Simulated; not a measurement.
Reactions of CH₆AlBSe, SMILES `[AlH2][BH]C[SeH]`.

Isolated molecules relaxed with PBE0-D4/def2-TZVP; ΔE leaves out vibrations. CCSD(T)/CBS is the MP2 limit (def2-TZVPP, def2-QZVPP) plus CCSD(T) − MP2 in def2-TZVPP, frozen cores. This one scheme is used for every species, atoms too. Functionals use def2-TZVPP. B3LYP here is the variant with VWN-RPA as its local correlation; programs differ in this. Open shells (•) are unrestricted, without spin–orbit coupling. Spin–orbit coupling would lower the free atoms: a little for Al, B, C; clearly for Se. For Se outer-core shells are correlated without core-valence functions, so the limit isn't a true one: a few kJ/mol of doubt a bond, and 10 to 20 or more in all where bonds break to atoms. Scalar relativity is left out up to krypton. Each species was taken in one conformer, which may not be the lowest. Close contacts that the SMILES don't draw, and that count in the energies: Se···Al 2.75 Å in `[AlH2][BH]C[SeH]`; Se···B 2.35 Å in `CBC[SeH]`; Al···F 2.07 Å in `CC(F)[BH][AlH2]`.

```tsv
reaction	MP2/CBS(def2) (kJ/mol)	B3LYP-D4 (kJ/mol)	HF/CBS(def2) (kJ/mol)	B2PLYP (kJ/mol)
`[AlH2][BH]C[SeH]` → Al• + B• + C• + 6 H• + Se•	3055	3041	2262	2998
`[AlH2][BH]C[SeH]` + CH₄ → `CBC[SeH]` + `[AlH3]`	-41	-33	-34	-38
`[AlH2][BH]C[SeH]` + `CC` → `CC[SeH]` + `C[BH][AlH2]`	23	18	3	16
`[AlH2][BH]C[SeH]` + H₂ → H₂Se + `C[BH][AlH2]`	-31	-47	-84	-53
`[AlH2][BH]C[SeH]` + H₂O → `O[BH][AlH2]` + `C[SeH]`	-97	-114	-137	-119
`[AlH2][BH]C[SeH]` + HCl → `[AlH2][BH]Cl` + `C[SeH]`	-68	-74	-97	-80
`[AlH2][BH]C[SeH]` + CH₃SH → `CSC[SeH]` + `[BH2][AlH2]`	65	63	53	63
`[AlH2][BH]C[SeH]` + `C#CF` → `F[BH][AlH2]` + `C#CC[SeH]`	-225	-219	-246	-226
`[AlH2][BH]C[SeH]` + `CCF` → `CC(F)[BH][AlH2]` + `C[SeH]`	9	2	0	1
`[AlH2][BH]C[SeH]` + `N[SiH](O)F` → `N[SiH](F)[SeH]` + `OC[BH][AlH2]`	141	123	117	128
```

(1) Give the CCSD(T)/CBS values in the same order. (Best estimate.)

Largest T1 diagnostic: 0.018, for Al•.

## Answers

(1) The calculation gave: 3043, -32, 23, -38, -99, -67, 68, -217, 7, 135 kJ/mol.

Wall-clock times of runs on species here (2 to 12 atoms): PBE0-D4/def2-TZVPP single point (25 runs), 0.05 to 6.5 s each on 2 to 4 threads; CCSD(T)/def2-QZVPP single point (11 runs), 0.15 s to 4.8 min each on 2 to 4 threads, plus one NVIDIA H100 GPU for 2 of the runs; CCSD(T)/def2-TZVPP single point (25 runs), 0.1 s to 2.6 min each on 2 to 4 threads, plus one NVIDIA H100 GPU for one of the runs; PBE0-D4/def2-TZVP vibrational analysis (23 runs), 0.15 s to 3.3 min each on 2 to 4 threads. They ran on various AMD EPYC, Arm Neoverse and Intel Xeon processors (where recorded). Some hosts and some GPUs were shared with other jobs. The program was a development build.
